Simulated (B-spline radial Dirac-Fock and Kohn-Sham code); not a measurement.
## What relativity does to the binding energies of U¹⁵⁺

System: U¹⁵⁺, [Xe] 4f14 5d9.

Both columns are ΔSCF binding energies of the configuration average from a radial B-spline solver: non-relativistic Hartree-Fock with a point nucleus, and Dirac-Fock with a finite nucleus and the Coulomb interaction alone, averaged over the two j levels with weights 2j+1.

| shell | Hartree-Fock (eV) | Dirac-Fock (eV) | shift (eV) | shift (%) |
| --- | --- | --- | --- | --- |
| 1s | 101318.6 | 116607.4 | +15288.81 | +15.09 |
| 2s | 17924.3 | 22143.4 | +4219.13 | +23.54 |
| 2p | 17323.8 | 18777.7 | +1453.92 | +8.39 |
| 3s | 4767.8 | 5854.6 | +1086.80 | +22.79 |
| 3p | 4475.1 | 4893.2 | +418.14 | +9.34 |
| 4s | 1428.9 | 1725.9 | +296.91 | +20.78 |
| 4p | 1292.8 | 1402.8 | +109.95 | +8.50 |
| 4f | 690.6 | 655.7 | -34.86 | -5.05 |
| 5s | 512.9 | 588.8 | +75.94 | +14.81 |
| 5p | 456.4 | 482.3 | +25.93 | +5.68 |
| 5d | 356.3 | 353.1 | -3.20 | -0.90 |

Relativity binds 1s, 2s, 2p, 3s, 3p, 4s, 4p, 5s, 5p more strongly, among those listed most of all 2s in relative terms, and 4f, 5d more weakly, because the contracted s and p shells screen the nucleus better.

Values without a named source are computed, but for edge energies of neutral atoms, which are taken from tables.
